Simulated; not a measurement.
Problem. Species: neutral lawrencium. Configuration: [Rn] 5f14 7s2 7p1 (the NIST ground configuration). All-electron calculation, scalar-relativistic Kohn-Sham, LDA (Slater exchange, VWN5 correlation), spin-polarised, spherical densities, finite nucleus; open shells are filled with parallel spins first (spin-orbit coupling, left out, can overturn this in heavy ions); Fermi nuclear charge, rms radius 5.95 fm (estimated from 0.836 A^(1/3) + 0.57 fm). Program: a radial shooting solver on a logarithmic mesh with Libxc functionals. Some entries of the table are withheld. Estimate them.

orbital  occ.  eigenvalue (hartree)  <1/r> (bohr^-1)
1s up       1             -5646.178            152.9
1s down     1             -5646.177            152.9
2s up       1             -1104.897            36.12
2s down     1             -1104.897            36.12
2p up       3             -875.6548            27.98
2p down     3             -875.6547            27.98
3s up       1             -288.7049            13.13
3s down     1             -288.7048            13.13
3p up       3             -226.6410            10.89
3p down     3             -226.6409            10.89
3d up       5             -181.9204            9.951
3d down     5             -181.9203            9.951
4s up       1             -78.21033            5.760
4s down     1             -78.21025            5.760
4p up       3             -58.03680            4.886
4p down     3             -58.03672            4.886
4d up       5             -41.00443            4.400
4d down     5             -41.00434            4.400
4f up       7             -24.10244            4.059
4f down     7             -24.10236            4.059
5s up       1             -18.38642            2.691
5s down     1             -18.38628            2.691
5p up       3             -11.82986            2.263
5p down     3             -11.82973            2.263
5d up       5              -5.90320            1.905
5d down     5              -5.90300            1.905
6s up       1              -2.70292            1.138
6s down     1              -2.70225            1.138
6p up       3              -1.19948           0.8608
6p down     3              -1.19848           0.8612
5f up       7                   (1)            1.347
5f down     7                   (2)            1.347
7s up       1              -0.25316           0.3777
7s down     1              -0.24172           0.3824
7p up       1              -0.07900           0.2414
7p down     0              -0.06426           0.2374

Solution. 
(1) 5f up eigenvalue (hartree): -0.53280
(2) 5f down eigenvalue (hartree): -0.53230

The calculation behind this took 4.8 s of wall time on one thread (processor not recorded).
